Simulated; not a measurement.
A geometry optimisation was started from the structure below. CH9NSi2 (intended: SMILES N[SiH2]C[SiH3]), flat 2D drawing with 0.05 A of noise.

```xyz
13

N     -3.1243     0.1103     0.0021
Si    -1.2366     0.0186    -0.0966
C      0.7122    -0.0291     0.0188
Si     2.5378     0.0341    -0.0130
H     -3.5312    -0.9797    -0.0225
H     -3.4715     0.8751     0.0316
H     -1.1419    -1.4958    -0.0065
H     -1.1840     1.5018     0.0754
H      0.6851    -1.1143     0.0427
H      0.6818     1.1469     0.0561
H      2.5081     1.4336    -0.0144
H      2.5468    -1.4431    -0.0367
H      4.0177    -0.0583    -0.0371
```
Charge 0, spin multiplicity 1.

### Question
Describe the outcome of relaxing it with PBE0/def2-TZVP, restricted.

### Answer
After 35 energy evaluations the energy has fallen by 235.9 kcal/mol and the intended bonds are there. The end point (C1): minimum.

Final geometry:
Bonds (Å): N1–Si2 1.723, N1–H5 1.008, N1–H6 1.007, Si2–C3 1.868, Si2–H7 1.496, Si2–H8 1.488, C3–Si4 1.874, C3–H9 1.096, C3–H10 1.096, Si4–H11 1.487, Si4–H12 1.490, Si4–H13 1.486; angles (°): Si2–N1–H5 120.6, Si2–N1–H6 119.4, H5–N1–H6 110.5, N1–Si2–C3 109.5, N1–Si2–H7 114.7, N1–Si2–H8 106.0, C3–Si2–H7 108.4, C3–Si2–H8 110.7, H7–Si2–H8 107.5, Si2–C3–Si4 114.1, Si2–C3–H9 109.8, Si2–C3–H10 108.0, Si4–C3–H9 108.9, Si4–C3–H10 109.3, H9–C3–H10 106.4, C3–Si4–H11 110.8, C3–Si4–H12 110.5, C3–Si4–H13 110.8, H11–Si4–H12 108.0, H11–Si4–H13 108.8, H12–Si4–H13 107.8.

Another start of this set ends 0.25 kcal/mol lower at this level (same bonds; that end against this one: another conformation, N–Si–C–Si torsions 62° against 47°; C1). Bonds are judged by distance (1.2 times the sum of covalent radii, 1.32 for bridging hydrogen, 1.5 where pieces are held stiffly; atoms across a flat four-ring of two O, N, S or halogen bridges, and doubly bridged s-block atoms, are not joined).
